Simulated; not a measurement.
## Abstraction of Cl: CH2BrCl + MgH → CH2Br + MgHCl

Species: CH2BrCl (bromochloromethane) `ClCBr`, singlet; MgH, doublet; CH2Br `[CH2]Br`, doublet; MgHCl `[MgH][Cl]`, singlet. A radical takes Cl: the energy is the difference in strength between the C–Cl bond broken and the Mg–Cl bond made.

Shapes, held fixed at every level: PBE0-D4/def2-TZVP. Programs: an electronic-structure code. The zero-point and thermal change to 298 K, harmonic and unscaled (PBE0-D4/def2-TZVP), is -7.3 kJ/mol.

Problem. Estimate ΔH(298 K) of this reaction.

Solution. The highest level, CCSD(T)/def2-TZVPP, gives ΔH(298 K) = -142.9 kJ/mol; the levels span -176.4 to -133.3. The column of differences is taken from that level and isn't an error. No measured value is set beside it here. Open shells run unrestricted. Relativity is left out for Br. Outer-core shells of Br, Mg are correlated, in sets that cover them unevenly. Core time is wall time times threads, on shared x86 and Arm servers, and rough.

```tsv
level	kind	ΔH(298 K) (kJ/mol)	less CCSD(T)/def2-TZVPP	core time (sum over the molecules)
HF/def2-TZVPP	Hartree–Fock	-176.4	-33.5	–
r2SCAN-D4/def2-TZVPP	meta-GGA	-153.3	-10.4	20 s
PBE0-D4/def2-TZVPP	global hybrid	-133.3	+9.6	11 s
wB97X-V/def2-TZVPP	range-separated hybrid	-148.4	-5.5	28 s
CCSD(T)/def2-SVP	coupled cluster or CI	-153.1	-10.2	9.4 s
CCSD/def2-SVP	coupled cluster or CI	-158.5	-15.6	–
CCSD(T)/def2-TZVPP	coupled cluster or CI	-142.9	0.0	47 s
```

Timing: 24 timed runs behind this (inputs of 2 to 5 atoms) needed 0.25 to 27 s of wall time each (median 1.9 s), on 2 to 4 threads of AMD EPYC 7R13 or Arm Neoverse V2 (where recorded). Among them: CCSD(T)/def2-SVP single point (4 runs), 0.25 to 2.5 s each; PBE0-D4/def2-TZVP vibrational analysis (4 runs), 3.8 to 27 s each. The times give a sense of scale, and aren't a controlled comparison. Some hosts were shared, so the times are rough. The program was a development build.
